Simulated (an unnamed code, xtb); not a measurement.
Final energies of [NbOF4]−, multiplicity 1 in kcal/mol relative to the start "pentagonal planar", each level at its own relaxed geometry (xtb for GFN2-xTB, else the unnamed code in def2-TZVPD with def2 ECPs; the unnamed code runs restricted). Saddle points were followed down their imaginary modes. A few starts can't show that the lowest structure is among them.

The structure taken as zero, at PBE0-D3(BJ)/def2-TZVPD with def2 ECPs:

```xyz
6

Nb     0.0463     0.0000     0.0657
O      1.1385     0.0000     1.3794
F      0.7106     1.3094    -1.1833
F     -1.3030     1.3093     0.4910
F     -1.3030    -1.3093     0.4910
F      0.7106    -1.3094    -1.1833
```
Charge -1, spin multiplicity 1.

```tsv
start	ends at PBE0-D3(BJ) as	GFN2-xTB	PBE0-D3(BJ)
pentagonal planar	same bonds, square pyramidal, O at the apex (C4v)	0.0	0.0
trigonal bipyramidal, trans F/O	same bonds, trigonal bipyramidal, trans F/O (C3v); against the zero: F–Nb 1.90/2.03 against 1.93 Å; sorted bond angles differing by up to 74°	14.8	18.2
```
